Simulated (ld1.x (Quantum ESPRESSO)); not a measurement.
# Scattering properties, ultrasoft potential for Ta

ld1.x (Quantum ESPRESSO) 7.5 input, shortened:

```
&input
   title='Ta', zed=73., rel=1, dft='PZ', iswitch=3,
   config='[Xe] 4f14 5d3 6s1 6p0'
 /
 &inputp
   pseudotype=3, tm=.true., lloc=-1, rcloc=2.15,
   nlcc=.true., rcore=2.15
 /
6
6S  1  0   1.00   0.00  2.60  3.25  0.0
6S  1  0   0.00  -0.30  2.60  3.25  0.0
6P  2  1   0.00   0.00  3.80  4.05  0.0
6P  2  1   0.00   1.45  3.80  4.05  0.0
5D  3  2   3.00   0.00  2.35  2.55  0.0
5D  3  2   0.00  -0.10  2.35  2.55  0.0
 &test
   configts(1)='5d3 6s1 6p0'
 /
```

The phase is arctan(r·u′/u) with u = r·R(r), unwrapped; energies in Ry, scanned from -3 to 5 Ry. A pole is an energy at which the radial function vanishes at the test radius. The pseudo phase is shifted by a multiple of π to meet the all-electron one at the reference energy, and phase errors are pseudo minus all-electron; the curves can meet again beyond the range given. Levels narrower than the energy grid can be missing from the lists of poles. Where the grid stepped over a known ghost or core level, its pole and its step of π were put in at the level’s energy.

Q: For each channel, where are the poles, and over which energies does the pseudopotential scatter like the atom?

A:

| channel | radius (bohr) | reference energy (Ry) | poles, all-electron | poles, pseudo | unbroken range about the reference energy with phases within 0.05 rad | phase error 1 Ry above the reference energy (rad) |
| --- | --- | --- | --- | --- | --- | --- |
| s | 4.39 | -0.88 | -0.65, 2.06 | -2.21, -0.65, 2.08 | -2.2 to 3.5 | +0.001 |
| p | 4.39 | -0.50 | 0.01, 2.93 | -0.95, -0.03, 2.22, 4.13 | -0.9 to 0.7 | -0.035 |
| d | 4.39 | -0.79 | -0.74, 1.24, 4.49 | -0.74, -0.29, 1.63 | below -0.3 | -2.664 |

Note: ghost states, extra bound levels that the all-electron valence spectrum of the same l lacks: s at -30.2 eV, p at -12.9 eV, d at -3.9 eV. A true bound ghost makes a file unfit for plane-wave use.

Phases in the p channel:

| E (Ry) | all-electron | pseudo |
| --- | --- | --- |
| -3.00 | 1.422 | 4.559 |
| -2.52 | 1.403 | 4.540 |
| -2.04 | 1.375 | 4.510 |
| -1.56 | 1.324 | 4.458 |
| -1.08 | 1.195 | 4.324 |
| -0.60 | -0.062 | -0.071 |
| -0.12 | -1.507 | -1.519 |
| 0.36 | -1.690 | -1.718 |
| 0.84 | -1.898 | -1.964 |
| 1.32 | -3.315 | -3.368 |
| 1.80 | -4.466 | -4.436 |
| 2.28 | -4.625 | -4.812 |
| 2.76 | -4.694 | -7.704 |
| 3.24 | -4.743 | -7.784 |
| 3.72 | -4.794 | -7.825 |
| 4.20 | -4.878 | -7.859 |
| 4.68 | -5.166 | -7.902 |

The run behind this took 1 s on one thread (processor not recorded).
